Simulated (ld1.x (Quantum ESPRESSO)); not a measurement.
## Fr (Z = 87) TM: all-electron and pseudo phase curves

```json
{
 "Element": "Fr (Z = 87)",
 "Generator": "ld1.x (Quantum ESPRESSO) 7.5",
 "Type": "norm-conserving Troullier–Martins (Kleinman–Bylander form)",
 "Functional": "BLYP",
 "Relativity": "scalar-relativistic",
 "Frozen core": "[Xe] 4f14 5d10 6s2",
 "Valence charge": "7",
 "Reference configuration": "6p6 6d0 7s0.75 7p0 (charge +0.25)",
 "Partial waves": "6p (bound): rc 3.50 bohr; 6d (bound, empty): rc 4.20 bohr; 7s (bound): rc 3.70 bohr",
 "Local potential": "the s channel",
 "Core correction": "a·sin(br)/r model core inside 2.05 bohr"
}
```

The phase is arctan(r·u′/u) with u = r·R(r), unwrapped; energies in Ry, scanned from -3 to 5 Ry. A pole is an energy at which the radial function vanishes at the test radius. The pseudo phase is shifted by a multiple of π to meet the all-electron one at the reference energy, and phase errors are pseudo minus all-electron; the curves can meet again beyond the range given. Levels narrower than the energy grid can be missing from the lists of poles. n/a: not evaluated, since a narrow level or a reset projector energy made the automatic matching unsafe.

Task: For each channel, where are the poles, and over which energies does the pseudopotential scatter like the atom?

Result:

| channel | radius (bohr) | reference energy (Ry) | poles, all-electron | poles, pseudo | unbroken range about the reference energy with phases within 0.05 rad | phase error 1 Ry above the reference energy (rad) |
| --- | --- | --- | --- | --- | --- | --- |
| s | 4.55 | -0.22 | 0.59, 3.77 | 0.48, 1.81, 4.30 | n/a | n/a |
| p | 4.55 | -0.97 | -0.93, 1.37, 4.82 | -0.92, 1.92 | below -0.2 | +0.177 |
| d | 4.55 | -0.07 | 0.36, 2.71 | 0.37, 3.27 | below 0.9 | +0.058 |

Phases in the p channel:

```
E (Ry)  all-electron  pseudo
 -3.00         1.435   1.436
 -2.76         1.429   1.429
 -2.52         1.421   1.421
 -2.28         1.411   1.412
 -2.04         1.399   1.400
 -1.80         1.384   1.385
 -1.56         1.361   1.363
 -1.32         1.321   1.324
 -1.08         1.131   1.139
 -0.84        -1.704  -1.700
 -0.60        -1.814  -1.803
 -0.36        -1.906  -1.879
 -0.12        -2.070  -1.994
  0.12        -2.550  -2.242
  0.36        -3.814  -2.983
  0.60        -4.379  -4.010
  0.84        -4.559  -4.385
  1.08        -4.646  -4.532
  1.32        -4.703  -4.609
  1.56        -4.747  -4.660
  1.80        -4.789  -4.696
  2.04        -4.837  -4.727
  2.28        -4.904  -4.755
  2.52        -5.028  -4.783
  2.76        -5.390  -4.815
  3.00        -6.780  -4.858
  3.24        -7.468  -4.924
  3.48        -7.645  -5.057
  3.72        -7.723  -5.487
  3.96        -7.768  -6.949
  4.20        -7.800  -7.508
  4.44        -7.823  -7.662
  4.68        -7.843  -7.732
  4.92        -7.861  -7.775
```

The run behind this took 2 s of wall time on one thread (processor not recorded).
